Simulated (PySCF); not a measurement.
Species: C6H13PSe.
Atom-mapped SMILES: `[CH3:1][CH:2]([CH3:3])[C@@H:4]1[CH2:5][P@@:6]1([CH3:7])=[Se:8]` (hydrogens: H9, H10, H11 on C1; H12 on C2; H13, H14, H15 on C3; H16 on C4; H17, H18 on C5; H19, H20, H21 on C7)

All values: PBE0/pcSseg-1 (PySCF, non-relativistic), on one gas-phase PBE0-D3(BJ)/def2-SVP geometry that isn't relaxed in the solvent. The solvent is an IEF-PCM continuum (cavity from Bondi-type radii × 1.2). The model holds no explicit solvent molecules, cavitation or dispersion. Spin–orbit coupling is left out although an atom past zinc is present.

Gas phase at PBE0/pcSseg-1: HOMO -5.80 eV, LUMO 0.33 eV, dipole 4.93 D.

Q: What does the continuum do to the energy, the frontier levels and the dipole at PBE0/pcSseg-1 in cyclohexane and tetrahydrofuran?

A: 
| solvent | ε | E(solvent) − E(gas) (kcal/mol) | polarisation term (kcal/mol) | distortion of the solute (kcal/mol) | HOMO (eV) | LUMO (eV) | dipole (D) |
| --- | --- | --- | --- | --- | --- | --- | --- |
| cyclohexane | 2.017 | -3.38 | -3.74 | 0.36 | -5.93 | 0.32 | 5.78 |
| tetrahydrofuran | 7.426 | -7.10 | -8.75 | 1.65 | -6.11 | 0.26 | 6.78 |

The first energy column is the sum of the next two and covers electrostatics alone. From cyclohexane to tetrahydrofuran the lowering changes by a factor 2.10, Onsager's factor (ε − 1)/(2ε + 1) by 2.01 and ε itself by 3.7.

Q: Which radius a makes the point-dipole formula ΔE = −[(ε − 1)/(2ε + 1)]·μ²/a³ give the value in tetrahydrofuran, with the gas-phase dipole?

A: μ = 1.938 au and |ΔE| = 0.01131 Eh give a = 2.71 Å; the farthest nucleus lies 3.84 Å from the centroid of the nuclei, so such a sphere wouldn't even hold the nuclei. The formula assumes a rigid point dipole at the centre of a sphere.

Q: Which Hirshfeld charges (PBE0/pcSseg-1) respond most in cyclohexane (means over atoms taken as equivalent)?

A: 
```tsv
atoms	environment	gas (e)	solvent (e)	change
Se8	selenium bonded to P	-0.322	-0.361	-0.039
H17	methylene hydrogen	+0.052	+0.057	+0.005
C5	sp3 carbon bound to phosphorus	-0.119	-0.115	+0.004
H19/H20/H21	methyl hydrogen	+0.057	+0.060	+0.003
C4	sp3 carbon bound to phosphorus	-0.064	-0.060	+0.004
P6	phosphorus bonded to 3 C and Se	+0.288	+0.291	+0.003
C7	sp3 carbon bound to phosphorus	-0.145	-0.142	+0.003
H12	methine hydrogen	+0.033	+0.036	+0.003
```

Conformer computed: `[CH3:1][CH:2]([CH3:3])[C@@H:4]1[CH2:5][P@@:6]1([CH3:7])=[Se:8]`: C1–C2–C4–C5 158°.

Cost: 3 timed runs behind this (PBE0/pcSseg-1 NMR shielding; inputs of 21 atoms) took 44 to 57 s of wall time each, on one thread of AMD EPYC 7B13. The hosts were shared, so the times are rough.
